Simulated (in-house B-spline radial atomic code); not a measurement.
Radial electron density of Po II (Po+), [Xe] 4f14 5d10 6s2 (6p1/2)2 (6p3/2)1. Method: Dirac-Hartree-Fock, average of the jj configuration, Fermi nucleus of rms radius 5.5628 fm. Calculated with a B-spline radial code for spherical atoms.

Columns: r (bohr), 4πr²n(r) (electrons per bohr), bar.

```
0.000374    3.287 #
0.000469    4.663 #
0.000587    6.554 ##
0.000736    9.175 ###
0.000922    12.73 ####
 0.00116    17.62 #####
 0.00145    23.91 #######
 0.00181    31.98 #########
 0.00227    42.36 ############
 0.00285    55.08 ################
 0.00357    69.69 ####################
 0.00448    85.68 ########################
 0.00561    101.3 #############################
 0.00703    114.6 ################################
 0.00881    122.9 ###################################
   0.011    124.4 ###################################
  0.0138    119.7 ##################################
  0.0173    112.5 ################################
  0.0217    110.2 ###############################
  0.0272    119.2 ##################################
  0.0341    138.7 #######################################
  0.0428    156.2 ############################################
  0.0536    156.1 ############################################
  0.0671    138.6 #######################################
  0.0841      126 ####################################
   0.105    136.5 ######################################
   0.132    150.7 ##########################################
   0.166    131.7 #####################################
   0.207    95.97 ###########################
    0.26    88.59 #########################
   0.326    102.6 #############################
   0.408    90.52 ##########################
   0.512    55.65 ################
   0.641    33.84 ##########
   0.804    27.82 ########
    1.01    21.81 ######
    1.26     13.6 ####
    1.58    7.492 ##
    1.98    4.377 #
    2.48    2.552 #
    3.11    1.229 
     3.9   0.4285 
    4.89  0.09853 
    6.13  0.01348 
    7.68 0.0009674 
    9.62 3.075e-05
```

On this grid the curve has 4 maxima, near 0.011, 0.0428, 0.132, 0.326 bohr.

The 6p3/2 radial function P(r) = rR(r), positive near the nucleus, with its small component Q(r) (sign convention: Q ≈ (P' + κP/r)/2c):

```tsv
r (bohr)	P	Q
0.00116	0.0007704	-0.0001214
0.00181	0.001747	-0.000276
0.00285	0.003966	-0.0006285
0.00448	0.008743	-0.001393
0.00703	0.01845	-0.00297
0.011	0.03629	-0.005952
0.0173	0.06449	-0.01098
0.0272	0.09447	-0.01749
0.0428	0.09287	-0.02164
0.0671	0.011	-0.01609
0.105	-0.119	0.0008963
0.166	-0.08746	0.01256
0.26	0.1562	0.001926
0.408	0.1104	-0.008303
0.641	-0.2768	-0.0001895
1.01	-0.156	0.005088
1.58	0.442	0.0007153
2.48	0.6843	-0.002273
3.9	0.3945	-0.001548
6.13	0.08632	-0.0003433
9.62	0.004776	-1.891e-05
```

The calculation behind this needed 1.4 s of wall time on one thread (processor not recorded).
